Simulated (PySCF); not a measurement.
Atoms are numbered as in `[CH:1]#[C:2][C@@:3]([CH3:4])([SiH2:5][CH3:6])[C:7](=[CH2:8])[CH3:9]`; H(Xn) means a hydrogen on atom n. Ha(C8) is cis to C3; Ha(Si5) is pro-R; Hb(Si5) is pro-S; Hb(C8) is trans to C3.

How the numbers were obtained: σ from GIAO-PBE0/pcSseg-1, geometry from GFN2-xTB, in PySCF 2.14.0 with density-fitted response routines (rapidly exchanging positions averaged, in vacuum, one computed conformer, no relativistic terms).

δ = σ(ref) − σ, references computed at the same level: 13C (σ = 186.93 ppm), 1H (σ = 31.72 ppm), 29Si (σ = 349.16 ppm) against TMS.

| atoms | nucleus | count | δ (ppm) |
| --- | --- | --- | --- |
| Ha(Si5) | 1H | 1 | 4.21 |
| C1 | 13C | 1 | 79.2 |
| Hb(Si5) | 1H | 1 | ? |
| H(C6) | 1H | 3 | ? |
| H(C4) | 1H | 3 | 1.53 |
| C8 | 13C | 1 | ? |
| C7 | 13C | 1 | ? |
| C6 | 13C | 1 | -8.6 |
| H(C1) | 1H | 1 | 1.88 |
| C2 | 13C | 1 | 94.6 |
| C9 | 13C | 1 | 23.1 |
| Hb(C8) | 1H | 1 | 5.36 |
| Si5 | 29Si | 1 | -30.2 |
| H(C9) | 1H | 3 | 1.84 |
| C3 | 13C | 1 | ? |
| Ha(C8) | 1H | 1 | 5.70 |
| C4 | 13C | 1 | 25.1 |

Q: Complete the table.

A: 
- C7: 152.0 ppm, fully substituted alkene carbon; an sp2 carbon of a C=C bond
- C8: 120.2 ppm, terminal =CH2 carbon; as expected for a trigonal carbon in a double bond
- C3: 30.5 ppm, allylic fully substituted sp3 carbon bonded to Si
- Hb(Si5): 4.12 ppm, hydrogen on a silicon bonded to 2 C
- H(C6): 0.19 ppm, hydrogen on a methyl carbon bonded to Si; an electropositive neighbour shields it, as in TMS itself

Shifts are as computed. Against solution values, carbons near 30 ppm lie about +3 ppm off and those near 130 ppm about +5 ppm. Of 1211 compounds with measured shifts, 218 miss one by over three times the rms of a fit or turn the order of signals round; such compounds aren't used in these exercises.

The PBE0/pcSseg-1 NMR shielding run behind this (23 atoms in its input) took 2 min (wall time) on one thread of Arm Neoverse N1, with a peak memory of 1 GiB. The host was shared with other jobs, which can slow a run.
